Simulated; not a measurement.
Reactions of C2H6F2Si, SMILES `CC(F)[SiH2]F`.

Gas-phase electronic energies from the program, PBE0-D4/def2-TZVP geometries. CCSD(T)/CBS is the MP2 limit (def2-TZVPP, def2-QZVPP) plus CCSD(T) − MP2 in def2-TZVPP, frozen cores. This one scheme is used for every species. Each species was taken in one conformer, which may not be the lowest.

Task: Order these by ΔE at CCSD(T)/CBS, lowest first. (Best estimate.)
A. `CC(F)[SiH2]F` + `CN([SiH3])[SiH2]Cl` → `CN([SiH2]F)[SiH2]Cl` + `CC(F)[SiH3]`
B. `CC(F)[SiH2]F` + `O[SiH2]O` → `O[SiH2]O[SiH2]F` + `CCF`
C. `CC(F)[SiH2]F` + H₂S → `F[SiH2]C(F)S` + CH₄
D. `CC(F)[SiH2]F` + `CN[SiH3]` → `CN([SiH3])[SiH2]F` + `CCF`
E. `CC(F)[SiH2]F` + `OB[SiH3]` → `CC(F)[SiH2][SiH3]` + `OBF`
F. `CC(F)[SiH2]F` + `[CH3][Al]([OH])[OH]` → `[CH3][Al]([OH])[SiH2]F` + `CC(O)F`

Result: B (-36.2 kcal/mol), D (-25.1 kcal/mol), E (-11.3 kcal/mol), A (-4.9 kcal/mol), C (+0.4 kcal/mol), F (+38.9 kcal/mol).

Largest T1 diagnostic: 0.014, for `OB[SiH3]`.

Wall-clock times of runs on species here: CCSD(T)/def2-TZVPP single point (18 runs), 0.3 s to 12 min each. They ran on 2 to 4 threads of various AMD EPYC, Arm Neoverse and Intel Xeon processors (where recorded), plus one NVIDIA H100 GPU for one of the runs. Some shared hosts and GPUs; development build.
